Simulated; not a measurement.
Results of a calculation; reference values are marked as such.
Species: the lawrencium ion Lr16+. Configuration: [Hg] 5f7.

Level of theory: Dirac Kohn-Sham, PBE, spin-unpolarised, spherical densities, point nucleus; open shells are shared between the two j in proportion to 2j + 1 (a radial shooting solver on a logarithmic mesh with Libxc functionals).

Energy parts (eV):
| part | energy |
|---|---|
| total | -1026006.47 |
| kinetic | 1365286.45 |
| electron-nucleus | -2722035.86 |
| Hartree | 346586.13 |
| exchange-correlation | -15843.20 |

Orbitals (lengths in bohr, moments of r in powers of bohr; <r^-3> diverges for s and p1/2):
| orbital | occ. | eigenvalue (eV) | <r^-3> | <r^4> | small-component weight |
|---|---|---|---|---|---|
| 1s1/2 | 2 | -154177.5 | - | 1.034e-07 | 1.68e-01 |
| 2s1/2 | 2 | -30381.66 | - | 0.00001317 | 4.06e-02 |
| 2p1/2 | 2 | -29382.31 | - | 7.258e-06 | 4.07e-02 |
| 2p3/2 | 4 | -22535.93 | 53700 | 0.00001721 | 3.25e-02 |
| 3s1/2 | 2 | -8174.507 | - | 0.0004693 | 1.41e-02 |
| 3p1/2 | 2 | -7725.869 | - | 0.0003902 | 1.41e-02 |
| 3p3/2 | 4 | -6101.619 | 14020 | 0.0007285 | 1.16e-02 |
| 3d3/2 | 4 | -5435.391 | 2523 | 0.0004473 | 1.15e-02 |
| 3d5/2 | 6 | -5131.924 | 1800 | 0.0005291 | 1.10e-02 |
| 4s1/2 | 2 | -2449.621 | - | 0.009019 | 5.35e-03 |
| 4p1/2 | 2 | -2242.133 | - | 0.008942 | 5.24e-03 |
| 4p3/2 | 4 | -1794.424 | 3945 | 0.01544 | 4.31e-03 |
| 4d3/2 | 4 | -1479.081 | 683.3 | 0.01516 | 4.09e-03 |
| 4d5/2 | 6 | -1401.222 | 472.4 | 0.01744 | 3.88e-03 |
| 4f5/2 | 6 | -986.1945 | 124.5 | 0.01549 | 3.54e-03 |
| 4f7/2 | 8 | -964.1276 | 114.6 | 0.01654 | 3.45e-03 |
| 5s1/2 | 2 | -814.6378 | - | 0.1377 | 1.93e-03 |
| 5p1/2 | 2 | -727.2873 | - | 0.1555 | 1.83e-03 |
| 5p3/2 | 4 | -604.9719 | 1081 | 0.2612 | 1.48e-03 |
| 5d3/2 | 4 | -478.2435 | 168.0 | 0.3534 | 1.28e-03 |
| 5d5/2 | 6 | -459.4141 | 115.1 | 0.4026 | 1.21e-03 |
| 6s1/2 | 2 | -348.0426 | - | 1.801 | 6.76e-04 |
| 5f5/2 | 3 | -310.4841 | 23.02 | 0.7672 | 8.91e-04 |
| 5f7/2 | 4 | -306.5011 | 21.11 | 0.8103 | 8.68e-04 |

The highest occupied level is 5f7/2 at -306.50 eV. The density falls to 0.001 e/bohr^3 at r = 2.06 bohr.

Time and hardware: the run behind this took 0.18 s (wall time) on one thread (processor not recorded).
